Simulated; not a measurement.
Correlation energies from several functionals, in hartree. Species: S4+ [Ne] 3s2; Ca18+ [He]; Cn [Rn] 5f14 6d10 7s2; Bi4+ [Xe] 4f14 5d10 6s1. All-electron calculation, non-relativistic Kohn-Sham, exchange-only B88, spin-polarised, spherical densities, point nucleus. Program: a radial shooting solver on a logarithmic mesh with Libxc functionals. Every spin shell is full or empty, so the densities are truly spherical. Functionals are evaluated on that one density, not self-consistently.

| functional | S4+ | Ca18+ | Cn | Bi4+ |
|---|---|---|---|---|
| PW92 | -1.0298 | -0.24232 | -12.202 | -8.4676 |
| VWN5 | -1.0348 | -0.24321 | -12.248 | -8.5022 |
| PZ | -1.0280 | -0.24299 | -12.220 | -8.4749 |
| Wigner | -0.63344 | -0.11108 | -6.0858 | -4.2915 |
| Chachiyo | -1.0128 | -0.24055 | -12.082 | -8.3786 |
| PBE | -0.44775 | -0.048160 | -7.4172 | -4.9794 |
| PBEsol | -0.53264 | -0.062759 | -8.2393 | -5.5666 |
| P86 | -0.51878 | -0.14267 | -8.2915 | -5.5873 |
| PW91 | -0.50096 | -0.067601 | -7.9217 | -5.3452 |
| OP (B88) | -0.50222 | -0.080750 | -6.1723 | -4.3036 |
| revTPSS | -0.46391 | -0.051020 | -7.4645 | -5.0130 |
| r2SCAN | -0.45926 | -0.045023 | -7.4734 | -5.0068 |
| Tao-Mo | -0.40848 | -0.033507 | -7.2887 | -4.8716 |

Timing: 4 timed runs behind this took 0.04 to 0.34 s of wall time each, on one thread (processor not recorded).
